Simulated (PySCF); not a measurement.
C8H6SSe, SMILES c1csc(-c2ccc[se]2)c1. Atoms are numbered in the order given.

```xyz
16

C     -1.2780     3.0430     0.0000
C     -0.0115     3.5657     0.0000
S      1.1838     2.3337     0.0000
C     -0.0138     1.0759     0.0000
C      0.3788    -0.3167     0.0000
C      1.6492    -0.8453     0.0000
C      1.7198    -2.2667     0.0000
C      0.5095    -2.9002     0.0000
Se    -0.8949    -1.6915     0.0000
C     -1.2806     1.6242     0.0000
H     -2.1805     3.6552     0.0000
H      0.2866     4.6132     0.0000
H      2.5382    -0.2100     0.0000
H      2.6665    -2.8106     0.0000
H      0.3211    -3.9731     0.0000
H     -2.1883     1.0178     0.0000
```
Charge 0, spin multiplicity 1.

The structure is a stationary point at PBE0-D3(BJ)/def2-SVP. Other conformers were not sampled.

Level of theory: PBE/def2-SVP run with PySCF.

Atomic charges (e):

```csv
atom,Löwdin,IAO,meta-Löwdin
C1,-0.07,-0.17,-0.13
C2,-0.20,-0.31,-0.24
S3,0.44,0.34,___
C4,-0.19,-0.14,-0.11
C5,-0.17,-0.16,-0.12
C6,-0.07,-0.18,___
C7,-0.07,-0.17,___
C8,-0.18,-0.33,___
Se9,0.39,0.37,0.30
C10,-0.07,-0.18,___
H11,0.03,0.15,0.12
H12,0.03,0.17,0.13
H13,0.03,0.15,0.11
H14,0.03,0.15,___
H15,0.03,0.16,___
H16,0.03,0.15,___
```

### Question
Complete the blanks. (The exact figures need the calculation; the answer reports its results.)

### Answer

- S3, meta-Löwdin: 0.26
- C6, meta-Löwdin: -0.14
- C7, meta-Löwdin: -0.13
- C8, meta-Löwdin: -0.26
- C10, meta-Löwdin: -0.15
- H14, meta-Löwdin: 0.12
- H15, meta-Löwdin: 0.13
- H16, meta-Löwdin: 0.11

Computed Mayer and Wiberg (Löwdin basis) orders of the bonds:
```
bond     Mayer  Wiberg
-------  -----  ------
C1–C2     1.53    1.63
C2–S3     1.16    1.34
S3–C4     1.14    1.26
C4–C5     1.17    1.19
C5–C6     1.50    1.55
C6–C7     1.26    1.32
C7–C8     1.56    1.65
C5–Se9    1.11    1.24
C8–Se9    1.15    1.31
C1–C10    1.28    1.34
C4–C10    1.48    1.53
C1–H11    0.98    0.93
C2–H12    0.96    0.96
C6–H13    0.98    0.93
C7–H14    0.98    0.93
C8–H15    0.96    0.96
C10–H16   0.98    0.93
```
